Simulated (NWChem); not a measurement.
```tsv
	SMILES	formula	geometry optimised at
A	CC/C=C\F	C4H7F	PBE0/def2-SVP
B	FC(F)CBr	C2H3BrF2	PBE0/def2-SVP
C	CC(Br)=C	C3H5Br	PBE0/def2-SVP
D	FC=C=C[SiH3]	C3H5FSi	PBE-D3(BJ)/def2-SVP
```

Question: Rank by solvation free energy in water, lowest first, as NWChem gives it at PBE/6-31G* with SMD on gas-phase geometries. Flexible species stand in one conformer each, which need not be the lowest.

Answer: B (-1.4 kcal/mol), C (-0.2 kcal/mol), A (1.5 kcal/mol), D (2.5 kcal/mol)
